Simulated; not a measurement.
`BN[SiH2]C` + H₂ → `BN[SiH3]` + CH₄ at 700 K and 1 bar (hydrogenolysis of the Si–C bond).

Gas-phase electronic energies from the program, PBE0-D4/def2-TZVP geometries. CCSD(T)/CBS adds triple-zeta CCSD(T) − MP2 to the extrapolated MP2 energy (def2 sets, frozen cores). This one scheme is used for every species. Each species was taken in one conformer, which may not be the lowest.

| species | CCSD(T)/CBS energy (Eh) | H − E (kJ/mol) | S (J/(mol·K)) |
| --- | --- | --- | --- |
| `BN[SiH2]C` | -411.50828 | 322.3 | 454.5 |
| H₂ | -1.17544 | 46.8 | 155.3 |
| `BN[SiH3]` | -372.22946 | 227.4 | 384.8 |
| CH₄ | -40.46206 | 145.9 | 224.0 |

H − E and S are ideal-gas, rigid-rotor, harmonic terms from PBE0-D4/def2-TZVP, for one conformer and one mirror image of each species. For small species the MP2-based limit differs from directly extrapolated CCSD(T) by up to some mEh (0.8 for H₂); such offsets cancel only in part. 1 Eh = 2625.50 kJ/mol, R = 8.31446 J/(mol·K).

Q: By hand: ΔE, ΔH, ΔS and ΔG.

A: ΔE = (-372.22946) + (-40.46206) − (-411.50828) − (-1.17544) = -0.00780 Eh = -20.5 kJ/mol. Δ(H − E) = 227.4 + 145.9 − 322.3 − 46.8 = 4.2, so ΔH = -16.3 kJ/mol. ΔS = 384.8 + 224.0 − 454.5 − 155.3 = -1.0 J/(mol·K). ΔG = -16.3 − 700 × (-1.0)/1000 = -15.6 kJ/mol.

Q: By hand: the equilibrium constant, and the temperature at which ΔG would vanish if ΔH and ΔS stayed fixed.

A: log₁₀ K = −ΔG/(RT ln 10) = 1.2. ΔG = 0 at ΔH/ΔS = 16300 K, far beyond where these terms or the molecules hold.

The number of gas molecules stays the same, so ΔS is small and ΔH decides. A doubt of 5 kJ/mol in ΔE shifts log₁₀ K by 0.4 here. Other conformers and mirror images would add mixing entropy, several J/(mol·K) or more a flexible species. Modes under 60 cm⁻¹, often nearly free rotors, make the harmonic entropy too high. These are equilibria of isolated gas molecules and say nothing of rates. Largest T1 diagnostic: 0.012 (customary marks: 0.02 for closed shells, 0.045 for open ones).

Wall times of runs on species here (2 to 12 atoms): PBE0-D4/def2-TZVP relaxation (4 runs), 0.15 to 37 s each; PBE0-D4/def2-TZVP vibrational analysis (4 runs), 0.15 s to 3.8 min each. They ran on 2 to 4 threads of Arm Neoverse V2 (where recorded). Some hosts were shared with other jobs. The program was a development build.
